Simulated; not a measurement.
The neptunium ion Np21+, configuration [Xe] 4f14 5d4 (the NIST ground configuration). All-electron calculation, non-relativistic Kohn-Sham, PBE, spin-polarised, spherical densities, point nucleus; open shells are filled with parallel spins first (spin-orbit coupling, left out, can overturn this in heavy ions); relativity is left out, which matters for an element this heavy. Program: a radial shooting solver on a logarithmic mesh with Libxc functionals.

Unscreened Slater integrals over Kohn-Sham orbitals (eV). They are taken over the spin-up orbitals.

integral,value
"F0(5d,5d)",31.775
"F2(5d,5d)",17.010
"F4(5d,5d)",11.770
"F0(5d,5p)",32.654
"F2(5d,5p)",17.528
"G1(5d,5p)",22.234
"G3(5d,5p)",14.237
"F0(5d,5s)",33.052
"G2(5d,5s)",17.350
"F0(5d,4f)",39.763
"F2(5d,4f)",11.581
"F4(5d,4f)",5.7933
"G1(5d,4f)",3.2932
"G3(5d,4f)",3.5291
"G5(5d,4f)",2.9823
"F0(5p,5p)",33.642
"F2(5p,5p)",18.269
"F0(5p,5s)",34.088
"G1(5p,5s)",23.741
"F0(5p,4f)",41.538
"F2(5p,4f)",12.762
"G2(5p,4f)",3.6534
"G4(5p,4f)",3.4660
"F0(5s,5s)",34.561
"F0(5s,4f)",42.412
"G3(5s,4f)",3.7551
"F0(4f,4f)",73.114
"F2(4f,4f)",38.058
"F4(4f,4f)",24.660
"F6(4f,4f)",17.984

Derived for the open shells (J is the average intra-shell exchange parameter used in DFT+U). 5d: Racah B = F2/49 - 5 F4/441 = 0.2137 eV, C = 35 F4/441 = 0.9341 eV, C/B = 4.37, F4/F2 = 0.692, J = (F2 + F4)/14 = 2.056 eV.

The run behind this took 0.23 s of wall time on one thread (processor not recorded).
